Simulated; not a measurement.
Reactions of `[NH2][GeH]([OH])[F]`.

Program: an electronic-structure code. Geometries: PBE0-D4/def2-TZVP. ΔE: electronic, gas phase. CBS: MP2 limit from def2 TZ/QZ plus the TZ coupled-cluster correction, frozen cores. This one scheme is used for every species. For Ge outer-core shells are correlated without core-valence functions, which leaves a few kJ/mol of doubt a bond. Scalar relativity is left out up to krypton. One conformer a species, not always the lowest.

```tsv
reaction	CCSD/CBS(def2) (kJ/mol)	CCSD(T)/CBS(def2) (kJ/mol)
`[NH2][GeH]([OH])[F]` + fluoromethane → `[NH2][GeH]([OH])[CH2]F` + H–F	109	106
`[NH2][GeH]([OH])[F]` + H₂ → `[NH2][GeH2][OH]` + H–F	68	70
`[NH2][GeH]([OH])[F]` + H₂S → `[NH2][GeH]([OH])[SH]` + H–F	30	26
`[NH2][GeH]([OH])[F]` → H–F + `[NH2][Ge][OH]`	119	117
`[NH2][GeH]([OH])[F]` + CH₃OH → `C[O][GeH]([OH])[F]` + NH₃	-23	-24
`[NH2][GeH]([OH])[F]` → NH₃ + `[OH][Ge][F]`	55	54
`[NH2][GeH]([OH])[F]` → `[NH2][Ge][F]` + H₂O	78	78
`[NH2][GeH]([OH])[F]` + `CCl` → `[NH2][GeH]([OH])[CH2]Cl` + H–F	93	89
`[NH2][GeH]([OH])[F]` + CH₃SH → `C[S][GeH]([NH2])[F]` + H₂O	-4	-8
`[NH2][GeH]([OH])[F]` + `CC(N)N` → `[NH2][Ge]([NH2])([OH])[F]` + `CCN`	-77	-76
```

Largest T1 diagnostic: 0.015, for `[OH][Ge][F]`.

Wall-clock times of runs on species here: PBE0-D4/def2-TZVP vibrational analysis (19 runs), 0.15 s to 3.5 min each. They ran on 2 to 4 threads of various AMD EPYC, Arm Neoverse and Intel Xeon processors (where recorded). Some shared hosts; development build.
